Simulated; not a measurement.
Program: an electronic-structure code.

Input:

```yaml
crystal:
  periodic: [false, false, false]
  atoms:
    - { symbol: "N", position_ang: [-1.8913, 1.2477, -0.3256] }
    - { symbol: Sn, position_ang: [-0.0197, 1.0024, 0.3403] }
    - { symbol: Si, position_ang: [0.3738, -1.2844, 1.2471] }
    - { symbol: Ge, position_ang: [1.142, -1.0177, -0.9199] }
    - { symbol: H, position_ang: [-2.2595, 2.1991, 0.0351] }
    - { symbol: H, position_ang: [-1.8764, 1.4291, -1.3742] }
    - { symbol: H, position_ang: [1.1178, 2.3632, 0.3771] }
    - { symbol: H, position_ang: [-0.7679, -2.0858, 1.4075] }
    - { symbol: H, position_ang: [1.53, -1.3368, 2.2541] }
    - { symbol: H, position_ang: [2.6023, -0.8914, -1.0848] }
    - { symbol: H, position_ang: [0.1142, -1.6824, -1.9362] }
basis:
  gaussian: { orbitals: def2-SVP }
hamiltonian:
  xc: pbe0
  dispersion: d4
neb:
  order_check: false
  images: 0
  f_tol: 0.03
  max_iterations: 8
  final_atoms:
    - { symbol: "N", position_ang: [-1.8913, 1.2477, -0.3256] }
    - { symbol: Sn, position_ang: [-0.0197, 1.0024, 0.3403] }
    - { symbol: Si, position_ang: [0.3738, -1.2844, 1.2471] }
    - { symbol: Ge, position_ang: [1.142, -1.0177, -0.9199] }
    - { symbol: H, position_ang: [-2.2595, 2.1991, 0.0351] }
    - { symbol: H, position_ang: [-1.8764, 1.4291, -1.3742] }
    - { symbol: H, position_ang: [-1.98844, 0.36193, 0.21066] }
    - { symbol: H, position_ang: [-0.7679, -2.0858, 1.4075] }
    - { symbol: H, position_ang: [1.53, -1.3368, 2.2541] }
    - { symbol: H, position_ang: [2.6023, -0.8914, -1.0848] }
    - { symbol: H, position_ang: [0.1142, -1.6824, -1.9362] }
  initial_path:
    images:
      - { positions_ang: [[-1.8913, 1.2477, -0.3256], [-0.0197, 1.0024, 0.3403], [0.3738, -1.2844, 1.2471], [1.142, -1.0177, -0.9199], [-2.2595, 2.1991, 0.0351], [-1.8764, 1.4291, -1.3742], [1.1178, 2.3632, 0.3771], [-0.7679, -2.0858, 1.4075], [1.53, -1.3368, 2.2541], [2.6023, -0.8914, -1.0848], [0.1142, -1.6824, -1.9362]] }
      - { positions_ang: [[-1.78942825, 1.31045216, -0.3116851], [0.07851338, 1.00994833, 0.33656505], [0.41013149, -1.28227811, 1.25007609], [1.16285109, -1.04799362, -0.92545756], [-2.12389577, 2.27324281, 0.04812946], [-1.77983142, 1.48716262, -1.36109907], [0.55787323, 2.25708739, 0.34641598], [-0.7528439, -2.04646576, 1.42563299], [1.57331793, -1.36667671, 2.2455952], [2.62300892, -0.96781795, -1.10550461], [0.1056033, -1.68366115, -1.92816843]] }
      - { positions_ang: [[-1.6875565, 1.37320432, -0.29777019], [0.17672676, 1.01749666, 0.3328301], [0.44646298, -1.28015621, 1.25305218], [1.18370218, -1.07828725, -0.93101512], [-1.98829154, 2.34738561, 0.06115892], [-1.68326284, 1.54522524, -1.34799814], [-0.00205355, 2.15097478, 0.31573196], [-0.7377878, -2.00713151, 1.44376598], [1.61663587, -1.39655342, 2.23709041], [2.64371785, -1.04423591, -1.12620923], [0.0970066, -1.6849223, -1.92013685]] }
      - { positions_ang: [[-1.58568475, 1.43595647, -0.28385529], [0.27494013, 1.02504499, 0.32909515], [0.48279447, -1.27803432, 1.25602826], [1.20455327, -1.10858087, -0.93657268], [-1.85268731, 2.42152842, 0.07418837], [-1.58669427, 1.60328786, -1.33489721], [-0.56198032, 2.04486217, 0.28504794], [-0.7227317, -1.96779727, 1.46189896], [1.6599538, -1.42643014, 2.22858561], [2.66442677, -1.12065386, -1.14691384], [0.0884099, -1.68618345, -1.91210528]] }
      - { positions_ang: [[-1.6875565, 1.37320432, -0.29777019], [0.17672676, 1.01749666, 0.3328301], [0.44646298, -1.28015621, 1.25305218], [1.18370218, -1.07828725, -0.93101512], [-1.98829154, 2.34738561, 0.06115892], [-1.68326284, 1.54522524, -1.34799814], [-1.03746688, 1.48388478, 0.26025196], [-0.7377878, -2.00713151, 1.44376598], [1.61663587, -1.39655342, 2.23709041], [2.64371785, -1.04423591, -1.12620923], [0.0970066, -1.6849223, -1.92013685]] }
      - { positions_ang: [[-1.78942825, 1.31045216, -0.3116851], [0.07851338, 1.00994833, 0.33656505], [0.41013149, -1.28227811, 1.25007609], [1.16285109, -1.04799362, -0.92545756], [-2.12389577, 2.27324281, 0.04812946], [-1.77983142, 1.48716262, -1.36109907], [-1.51295344, 0.92290739, 0.23545598], [-0.7528439, -2.04646576, 1.42563299], [1.57331793, -1.36667671, 2.2455952], [2.62300892, -0.96781795, -1.10550461], [0.1056033, -1.68366115, -1.92816843]] }
      - { positions_ang: [[-1.8913, 1.2477, -0.3256], [-0.0197, 1.0024, 0.3403], [0.3738, -1.2844, 1.2471], [1.142, -1.0177, -0.9199], [-2.2595, 2.1991, 0.0351], [-1.8764, 1.4291, -1.3742], [-1.98844, 0.36193, 0.21066], [-0.7679, -2.0858, 1.4075], [1.53, -1.3368, 2.2541], [2.6023, -0.8914, -1.0848], [0.1142, -1.6824, -1.9362]] }
```

Command:

```bash
$ dft run input.yaml --threads 2 --pin off --max-ram 3072MiB --backend cpu --events-out ev --progress --plain --runs-dir out
```

Task: What happens when this is run?

Result: The input was rejected before any iteration.

```
Error: 2 input errors — fix all and re-run
  1. invalid value for `neb.images`: must be ≥ 1; got 0
  2. invalid value for `neb.initial_path`: its number of entries is 7 where neb.images is 0 — a listed band holds both endpoints and every movable image in path order, neb.images + 2 = 2 entries, and is never re-spaced: set neb.images to 5, or list 2 entries
```

Time and hardware: the PBE0-D4/def2-SVP path search behind this (11 atoms in its input) lasted 0.04 s of wall time on 2 threads of AMD EPYC 7R43 (Zen 3). The host was shared, so the time is rough. The program was a development build.
